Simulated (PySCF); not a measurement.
The aim was a calculation of C₂H₆S, charge +1, doublet, geometry from GFN2-xTB (a state made from the parent by changing its charge; the spin is typed, not shown lowest) with M06L/def2-SV(P) (PySCF).

Here is a job for PySCF.
```python
from pyscf import gto, scf, dft

mol = gto.M(
    atom='''
C 
S  1 1.780414
C  2 1.780414 1 102.063225
H  1 1.090554 2 110.555216 3 58.581139
H  1 1.087618 4 109.690077 2 -119.598209
H  1 1.090833 5 109.519098 4 118.550206
H  3 1.090833 2 110.425334 1 -61.068663
H  3 1.087617 7 109.519098 2 119.409717
H  3 1.090554 8 109.690077 7 -118.550205
''',
    basis='def2-sv(p)',
    charge=1,
    spin=1,
    verbose=3,
)

mf = dft.UKS(mol)
mf.XC = 'm06l'
mf.kernel()
mf.analyze()
```

The log (banner, timings and long lists left out):

```
<class 'pyscf.dft.uks.UKS'> does not have attributes  XC

converged SCF energy = -475.351906792088  <S^2> = 0.75129576  2S+1 = 2.0012953
**** MO energy ****
                             alpha | beta                alpha | beta
MO #1   energy= -88.0101174427383  | -88.0054105276987  occ= 1 | 1
MO #2   energy= -10.0298255436761  | -10.0295399392336  occ= 1 | 1
MO #3   energy= -10.029734904688   | -10.0294494483648  occ= 1 | 1
MO #4   energy= -7.95835873974635  | -7.9529075550806   occ= 1 | 1
MO #5   energy= -6.02036053738647  | -6.01273486712057  occ= 1 | 1
MO #6   energy= -6.01692603666747  | -6.00866139734645  occ= 1 | 1
MO #7   energy= -6.01194989446246  | -6.00784217517221  occ= 1 | 1
MO #8   energy= -1.0157928923042   | -1.00019594270721  occ= 1 | 1
MO #9   energy= -0.876213456937297 | -0.872088608587281 occ= 1 | 1
MO #10  energy= -0.7891141370177   | -0.777020134204032 occ= 1 | 1
MO #11  energy= -0.648247134092515 | -0.635690334435605 occ= 1 | 1
MO #12  energy= -0.64163184225612  | -0.634153811153964 occ= 1 | 1
MO #13  energy= -0.639164322595929 | -0.633891000642243 occ= 1 | 1
MO #14  energy= -0.600105181393938 | -0.593421243009196 occ= 1 | 1
MO #15  energy= -0.571997620958839 | -0.569960781780208 occ= 1 | 1
MO #16  energy= -0.545986498853173 | -0.53483135533894  occ= 1 | 1
MO #17  energy= -0.489954807766782 | -0.450642523499317 occ= 1 | 0
MO #18  energy= -0.22827729970896  | -0.219572513656581 occ= 0 | 0
MO #19  energy= -0.201005512101915 | -0.187038178593891 occ= 0 | 0
MO #20  energy= -0.155263015516115 | -0.152285312450833 occ= 0 | 0
MO #21  energy= -0.113857403927364 | -0.112013226609488 occ= 0 | 0
MO #22  energy= -0.110377425315677 | -0.106669260244408 occ= 0 | 0
MO #23  energy= -0.0899698703098631 | -0.088352253586832 occ= 0 | 0
MO #24  energy= -0.0894772035534766 | -0.0828205993424893 occ= 0 | 0
MO #25  energy= -0.0630274546318459 | -0.0610962217762299 occ= 0 | 0

To work with the spin densities directly, `use mulliken_meta_spin()` only printing them here.

 ** Mulliken spin pop alpha/beta on meta-lowdin orthogonal AOs **
 ** Mulliken Spin Density (per atom)  **
spin density of  0 C =      0.00961
spin density of  1 S =      0.83860
spin density of  2 C =      0.00961
spin density of  3 H =      0.03519
spin density of  4 H =     -0.00096
spin density of  5 H =      0.03685
spin density of  6 H =      0.03685
spin density of  7 H =     -0.00096
spin density of  8 H =      0.03519
 ** Mulliken pop alpha/beta on meta-lowdin orthogonal AOs **
 ** Mulliken atomic charges   ( Nelec_alpha | Nelec_beta ) **
charge of  0C =     -0.37941  (     3.19451      3.18490 )
charge of  1S =      0.63293  (     8.10283      7.26424 )
charge of  2C =     -0.37944  (     3.19453      3.18492 )
charge of  3H =      0.18782  (     0.42369      0.38849 )
charge of  4H =      0.18631  (     0.40637      0.40733 )
charge of  5H =      0.18883  (     0.42401      0.38716 )
charge of  6H =      0.18883  (     0.42401      0.38716 )
charge of  7H =      0.18631  (     0.40636      0.40732 )
charge of  8H =      0.18782  (     0.42369      0.38849 )

WARN: System has nonzero charge 1; the dipole moment is origin-dependent.
Location of origin: [0. 0. 0.]

Dipole moment(X, Y, Z, Debye):  5.74271, -0.00000,  3.47252
```

Why isn't this the intended calculation, and what should change?

The functional was set on a name that is no attribute, so the default LDA ran. The run ends without an error, but with the wrong result: -475.35191 Eh against -477.47742 Eh for the correct input (2.13 Eh). Signs: functional in use LDA,VWN in place of m06l. Mend: mf.xc.
```diff
 mf = dft.UKS(mol)
-mf.XC = 'm06l'
+mf.xc = 'm06l'
 mf.kernel()
```
